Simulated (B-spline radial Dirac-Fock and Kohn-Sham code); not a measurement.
## Dipole and non-dipole photoemission parameters of Rn 4d3/2

System: atomic radon, configuration [Xe] 4f14 5d10 6s2 6p6; threshold 567.0 eV (tabulated edge). These are calculated numbers from a radial finite-basis atomic code; the model is Dirac-Hartree-Slater photoionisation with a Latter tail; cross sections with all multipoles, angular parameters from the dipole term and its interference with E2.

Input file task.json (cfg lists n, l and occupation; rrms is the nuclear radius in fm):

```json
{"items": [{
  "Z": 86,
  "q": 0,
  "cfg": [[1, 0, 2], [2, 0, 2], [2, 1, 6], [3, 0, 2], [3, 1, 6], [3, 2, 10], [4, 0, 2], [4, 1, 6], [4, 2, 10], [4, 3, 14], [5, 0, 2], [5, 1, 6], [5, 2, 10], [6, 0, 2], [6, 1, 6]],
  "A": 222,
  "rrms": 5.6915,
  "do": "xps",
  "hv": [52.1, 150, 198.0, 200.0, 232.0, 250.0, 304.0, 410.0, 440.0, 480.0, 845.0, 891.0, 1486.9, 1640.0, 1930.0, 2000, 2880.0, 3190.0, 5010.0, 5414.7, 5830.0, 6000, 7400.0, 8080.0, 8320.0, 9251.7, 10000.0, 11000.0, 12000, 15000],
  "edges": {"K": 98404.0, "L1": 18049.0, "L2": 17337.0, "L3": 14619.0, "M1": 4482.0, "M2": 4159.0, "M3": 3538.0, "M4": 3022.0, "M5": 2892.0, "N1": 1097.0, "N2": 929.0, "N3": 768.0, "N4": 567.0, "N5": 541.0, "N6": 238.0, "N7": 238.0, "O1": 214.0, "O2": 164.0, "O3": 127.0}
}]}
```

Command: `python xray2_run.py task.json out`

For linearly polarised light dσ/dΩ = σ/(4π) [1 + β P₂(cos θ) + (δ + γ cos²θ) sin θ cos φ], with θ from the polarisation vector and φ the angle between the beam and the projection of the electron momentum on the plane normal to the polarisation.

| hν (eV) | σ (kb) | β | γ | δ |
| --- | --- | --- | --- | --- |
| 845 | 226 | -0.094 | -0.006 | 0.176 |
| 891 | 223 | 0.039 | 0.063 | 0.157 |
| 1486.9 | 137 | 0.890 | 0.087 | 0.014 |
| 1640 | 118 | 0.985 | 0.037 | 0.009 |
| 1930 | 90.5 | 1.114 | -0.028 | 0.007 |
| 2000 | 85.0 | 1.138 | -0.037 | 0.008 |
| 2880 | 41.3 | 1.312 | -0.025 | 0.025 |
| 3190 | 33.0 | 1.342 | 0.016 | 0.031 |
| 5010 | 11.1 | 1.403 | 0.374 | 0.062 |
| 5414.7 | 9.08 | 1.403 | 0.460 | 0.068 |
| 5830 | 7.46 | 1.400 | 0.548 | 0.074 |
| 6000 | 6.91 | 1.399 | 0.584 | 0.077 |
| 7400 | 3.86 | 1.377 | 0.862 | 0.096 |
| 8080 | 3.00 | 1.364 | 0.988 | 0.105 |
| 8320 | ? | ? | ? | ? |
| 9251.7 | 2.02 | 1.338 | 1.190 | 0.120 |
| 10000 | 1.60 | 1.320 | 1.309 | 0.130 |
| 11000 | 1.20 | 1.296 | 1.456 | 0.143 |
| 12000 | 0.915 | 1.272 | 1.592 | 0.157 |
| 15000 | 0.450 | 1.203 | 1.943 | 0.196 |

Question: Give the values at 8320 eV.

Answer: σ = 2.76 kb, β = 1.359, γ = 1.031, δ = 0.108.
